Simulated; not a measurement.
Isolated molecules relaxed with PBE0-D4/def2-TZVP; ΔE leaves out vibrations. CCSD(T)/CBS adds triple-zeta CCSD(T) − MP2 to the extrapolated MP2 energy (def2 sets, frozen cores). This one scheme is used for every species. One conformer a species, not always the lowest.

Consider the hydrogenolysis of the Al–C bond: `C[CH](C)[AlH][SH]` + H₂ → `[AlH2][SH]` + propane.

```csv
species,CCSD(T)/CBS(def2) energy (Eh)
`C[CH](C)[AlH][SH]`,-759.40897
H₂,-1.17544
`[AlH2][SH]`,-641.61836
`CCC`,-118.98051
```

Question: Work out ΔE.

Answer: ΔE = (-641.61836) + (-118.98051) − (-759.40897) − (-1.17544) = -0.01446 Eh = -0.39 eV.

Question: What do rigid-rotor, harmonic-oscillator terms from PBE0-D4/def2-TZVP frequencies (298.15 K, 1 bar) make of the CCSD(T)/CBS value? (Estimate.)

Answer: Computed: ΔZPE = +0.18 eV, ΔH = -0.27 eV, ΔS = 30 J/(mol·K), ΔG = -0.36 eV. Modes under 50 cm⁻¹ make the entropy rough.

Largest T1 diagnostic among the species: 0.011.

From PBE to PBE0 (25 % exact exchange), in def2-TZVPP and without D4, ΔE moves by −0.05 eV. At CCSD(T), def2-SVP lies −0.13 eV from the extrapolated value and def2-TZVPP −0.03 eV. The D4 term adds +0.15 eV with B3LYP and +0.09 eV with PBE0; it sums over pairs of atoms, weighted by their polarisabilities, and B3LYP, whose exchange is more repulsive, gets the larger term.

B3LYP here is the variant with VWN-RPA as its local correlation; programs differ in this.

Wall times of runs on species here (2 to 14 atoms): CCSD(T)/def2-SVP single point (4 runs), 0.1 to 8.5 s each; PBE0-D4/def2-TZVPP single point (4 runs), 0.05 to 4.7 s each; CCSD(T)/def2-TZVPP single point (4 runs), 0.1 s to 15 min each; PBE0-D4/def2-TZVP vibrational analysis (4 runs), 0.15 s to 4.6 min each. They ran on 2 to 4 threads of Arm Neoverse V1 (where recorded). Some hosts were shared, so the times are rough. The program was a development build.
